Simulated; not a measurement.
**Two structures, one formula**

Two relaxed structures of C2H5BO, singlet (PBE0-D4/def2-TZVP; forces vanish, vibrations not checked).

A:

```xyz
9
angstrom
C -0.0545 1.3453 -0.2924
B 0.4994 -0.0141 0.2050
C -0.1605 -1.3795 -0.2143
O -1.0879 -1.7654 0.4678
H 0.5854 1.6216 -1.1469
H -1.0798 1.3114 -0.6643
H 0.0571 2.1543 0.4319
H 0.1832 -2.0014 -1.0761
H 1.4421 -0.0745 0.9436
```

B:

C1  (-0.316, 1.397, -0.188)
B2  (-0.052, 0.051, -0.035)
C3  (0.266, -1.428, 0.175)
O4  (-0.534, -2.145, 1.102)
H5  (1.333, -1.482, 0.454)
H6  (-1.086, 1.771, -0.856)
H7  (0.234, 2.161, 0.353)
H8  (0.208, -1.945, -0.792)
H9  (-0.939, -1.516, 1.703)
(Å)

Computed with an electronic-structure code (basis: def2-TZVPP); correlated methods freeze the cores. B3LYP uses VWN-RPA correlation.

Task: Which structure is lower at CCSD(T), and by how much? (To be estimated.)

Result: Computed: A, by 91.2 kJ/mol (electronic energy, against the other). By their contacts, A is C₂H₅BO ([CH3][BH][CH][O]) and B is C₂H₅BO ([CH2][B][CH2][OH]).

All methods give the same order:

```
   method  E(B) − E(A) (kJ/mol)
   PBE-D4                  83.8
r2SCAN-D4                  86.0
  PBE0-D4                  83.3
 B3LYP-D4                  88.6
  wB97M-V                  84.3
       HF                 108.8
      MP2                  91.2
     CCSD                  91.9
  CCSD(T)                  91.2
```

No T1 diagnostic of these runs exceeds 0.016.

Labels in which every atom is bracketed show which atoms are joined, not bond orders.

For scale, one of the runs: CCSD(T)/def2-TZVPP, 194 basis functions, launched by `dft run in.yaml --threads 2 --pin off --events-out ev --progress --plain --max-ram 4352MiB`. Time: 28 s of wall clock on 2 CPU threads of an Intel Xeon 6975P-C; the host was shared. Peak host memory: 2.5 GiB.
